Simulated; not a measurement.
Species: the dubnium ion Db2+. Configuration: [Rn] 5f14 6d2 7s1 (the NIST ground configuration). Calculated with a radial shooting solver on a logarithmic mesh with Libxc functionals: Dirac Kohn-Sham, BLYP, spin-unpolarised, spherical densities, finite nucleus; open shells fill j = l - 1/2 first; Fermi nuclear charge, rms radius 5.96 fm (estimated from 0.836 A^(1/3) + 0.57 fm).

Unscreened Slater integrals over Kohn-Sham orbitals (hartree). Large and small components are both included. Empty in this configuration: 6d5/2.

integral,value
"F0(6d3/2,6d3/2)",0.42798
"F2(6d3/2,6d3/2)",0.22583
"F0(6d3/2,7s1/2)",0.35910
"G2(6d3/2,7s1/2)",0.13242
"F0(6d3/2,5f7/2)",0.53619
"F2(6d3/2,5f7/2)",0.16204
"G3(6d3/2,5f7/2)",0.060187
"G5(6d3/2,5f7/2)",0.046208
"F0(6d3/2,5f5/2)",0.53806
"F2(6d3/2,5f5/2)",0.15769
"G1(6d3/2,5f5/2)",0.069262
"G3(6d3/2,5f5/2)",0.055744
"F0(6d3/2,6d5/2)",0.41477
"F2(6d3/2,6d5/2)",0.21823
"G2(6d3/2,6d5/2)",0.21745
"G4(6d3/2,6d5/2)",0.14408
"F0(7s1/2,7s1/2)",0.32345
"F0(7s1/2,5f7/2)",0.40938
"G3(7s1/2,5f7/2)",0.020923
"F0(7s1/2,5f5/2)",0.41035
"G3(7s1/2,5f5/2)",0.019926
"F0(7s1/2,6d5/2)",0.35239
"G2(7s1/2,6d5/2)",0.14335
"F0(5f7/2,5f7/2)",0.99394
"F2(5f7/2,5f7/2)",0.49682
"F4(5f7/2,5f7/2)",0.32664
"F6(5f7/2,5f7/2)",0.24083
"F0(5f7/2,5f5/2)",1.0079
"F2(5f7/2,5f5/2)",0.50399
"F4(5f7/2,5f5/2)",0.33153
"G2(5f7/2,5f5/2)",0.50286
"G4(5f7/2,5f5/2)",0.33092
"G6(5f7/2,5f5/2)",0.24410
"F0(5f7/2,6d5/2)",0.50806
"F2(5f7/2,6d5/2)",0.14382
"F4(5f7/2,6d5/2)",0.070984
"G1(5f7/2,6d5/2)",0.061311
"G3(5f7/2,6d5/2)",0.049601
"G5(5f7/2,6d5/2)",0.038387
"F0(5f5/2,5f5/2)",1.0226
"F2(5f5/2,5f5/2)",0.51195
"F4(5f5/2,5f5/2)",0.33709
"F0(5f5/2,6d5/2)",0.50964
"F2(5f5/2,6d5/2)",0.13972
"F4(5f5/2,6d5/2)",0.067837
"G1(5f5/2,6d5/2)",0.055276
"G3(5f5/2,6d5/2)",0.045775
"G5(5f5/2,6d5/2)",0.035703
"F0(6d5/2,6d5/2)",0.40291
"F2(6d5/2,6d5/2)",0.21262
"F4(6d5/2,6d5/2)",0.14076

The run behind this took 0.2 s (wall time) on one thread (processor not recorded).
